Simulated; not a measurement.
A set of 12 reactions (substitution), with CCSD(T)/CBS values in kJ/mol:

| reaction | ΔE |
| --- | --- |
| `NC1[SiH2][SiH2]1` + CH₃OH → `COC1[SiH2][SiH2]1` + NH₃ | 4.4 |
| `CCCCO` + `[SH][SnH3]` → `CC[S][SnH3]` + `CCO` | 9.9 |
| `S=CCCS` + `CCN` → `CCNC=S` + `CCS` | -61.6 |
| `[CH3][Al]([CH3])[C]#N` + `BC(=O)O` → `BC(=O)OC` + `[CH3][AlH][C]#N` | 91.6 |
| `B[CH2][GeH2][SiH3]` + `O[SiH2][AlH2]` → `BCO[SiH2][AlH2]` + `[SiH3][GeH3]` | 112.6 |
| `FC[SiH3]` + `BCS` → `BCSC[SiH3]` + H–F | -76.3 |
| `C=C([SiH3])Br` + CH₃OH → `C=C([SiH3])OC` + HBr | 3.0 |
| `BNCOC=C` + `BN` → `BNC=C` + `BNCO` | -16.1 |
| `N#COC(O)O` + `C[SiH](N)N` → `C[SiH](N)NC#N` + `OC(O)O` | -58.8 |
| `BCC(N)F` + HI → `BCI` + `NCF` | -12.3 |
| `FCC(F)F` + `CCO` → `CCOC(F)F` + `CF` | -9.0 |
| `[SiH3]SCC=S` + CH₃OH → `COCC=S` + `[SiH3]S` | 30.6 |

Computed with an electronic-structure code on PBE0-D4/def2-TZVP structures; ΔE is electronic, products minus reactants. CCSD(T)/CBS adds triple-zeta CCSD(T) − MP2 to the extrapolated MP2 energy (def2 sets, frozen cores). This one scheme is used for every species. DFT in def2-TZVPP. B3LYP here is the variant with VWN-RPA as its local correlation; programs differ in this. Elements past krypton have def2 core potentials. For Br, Ge, I, Sn outer-core shells are correlated without core-valence functions, which leaves a few kJ/mol of doubt a bond. Scalar relativity is left out up to krypton. Each species was taken in one conformer, which may not be the lowest. Close contacts that the SMILES don't draw, and that count in the energies: I···B 2.50 Å in `BCI`.

Q: Give the mean, mean absolute and largest difference (level minus CCSD(T)/CBS, kJ/mol) for: PBE-D4, r2SCAN-D4, PBE0-D4, B3LYP-D4, B2PLYP, PBE, r2SCAN, PBE0, B3LYP, CCSD/def2-TZVPP, MP2/def2-QZVPP, SCS-MP2/def2-QZVPP, MP2/CBS(def2), CCSD/CBS(def2). (Estimate.)

A: The calculation gave: 
| level | mean | mean absolute | largest |
| --- | --- | --- | --- |
| PBE-D4 | -2.4 | 6.3 | -20.2 |
| r2SCAN-D4 | -1.9 | 7.2 | -22.3 |
| PBE0-D4 | -1.8 | 3.9 | -17.1 |
| B3LYP-D4 | -2.5 | 7.0 | 16.5 |
| B2PLYP | -1.2 | 5.9 | 17.5 |
| PBE | -1.9 | 6.9 | -22.2 |
| r2SCAN | -1.7 | 7.4 | -22.8 |
| PBE0 | -1.3 | 5.6 | -19.0 |
| B3LYP | -1.8 | 9.2 | 31.3 |
| CCSD/def2-TZVPP | 0.4 | 4.9 | 11.2 |
| MP2/def2-QZVPP | 0.1 | 4.7 | -12.7 |
| SCS-MP2/def2-QZVPP | 0.0 | 1.2 | 3.9 |
| MP2/CBS(def2) | 0.2 | 5.9 | -15.3 |
| CCSD/CBS(def2) | 0.5 | 2.5 | 6.2 |

The largest T1 diagnostic in the set is 0.019, for `BC(=O)O` (customary mark 0.02).

CCSD(T)/CBS is a level of theory with its own doubt, and the functionals carry their triple-zeta basis error, so these figures describe this set and don't rank the functionals.

Wall-clock times of runs on species here (2 to 15 atoms): PBE-D4/def2-TZVPP single point (45 runs), 0.2 to 4.1 s each; B3LYP-D4/def2-TZVPP single point (45 runs), 0.25 to 8 s each; r2SCAN-D4/def2-TZVPP single point (45 runs), 0.5 to 8.5 s each; PBE0-D4/def2-TZVP relaxation (45 runs), 0.76 to 80 s each; MP2/def2-QZVPP single point (37 runs), 4.4 to 57 s each; PBE0-D4/def2-TZVP vibrational analysis (34 runs), 1.2 s to 4.7 min each. They ran on 2 to 4 threads of various AMD EPYC, Arm Neoverse and Intel Xeon processors (where recorded). Some hosts were shared, and the program was a development build.
